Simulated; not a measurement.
Isolated molecules relaxed with PBE0-D4/def2-TZVP; ΔE leaves out vibrations. CCSD(T)/CBS is the MP2 limit (def2-TZVPP, def2-QZVPP) plus CCSD(T) − MP2 in def2-TZVPP, frozen cores. This one scheme is used for every species. Functionals use def2-TZVPP. Each species was taken in one conformer, which may not be the lowest.

Reaction (formal exchange of groups at the Si–O bond): `O[Si](O)(F)[SiH3]` + `N=CC=S` → `N=C[Si](O)(F)[SiH3]` + `OC=S`

```json
{"level": "PBE-D4", "ΔE (kcal/mol)": "27.6"}
{"level": "r2SCAN-D4", "ΔE (kcal/mol)": "30.7"}
{"level": "B2PLYP", "ΔE (kcal/mol)": "32.7"}
{"level": "HF/def2-QZVPP", "ΔE (kcal/mol)": "34.8"}
```

(1) What does CCSD(T)/CBS give? (An estimate is asked.)

Largest T1 diagnostic among the species: 0.018.

Results:

(1) Computed: +34.0 kcal/mol. The listed levels differ from it by -6.4, -3.3, -1.3, 0.8 kcal/mol.

From PBE to PBE0 (25 % exact exchange), in def2-TZVPP and without D4, ΔE moves by +2.2 kcal/mol.

CCSD(T)/CBS has its own doubt, a few kJ/mol and more with outer-core shells, so smaller differences from it don't rank the levels.

Wall-clock times of runs on species here: PBE0-D4/def2-TZVP vibrational analysis (3 runs), 22 s to 1.9 min each. They ran on 2 to 4 threads of Arm Neoverse V1 or Intel Xeon Platinum 8259CL (where recorded). Some shared hosts; development build.
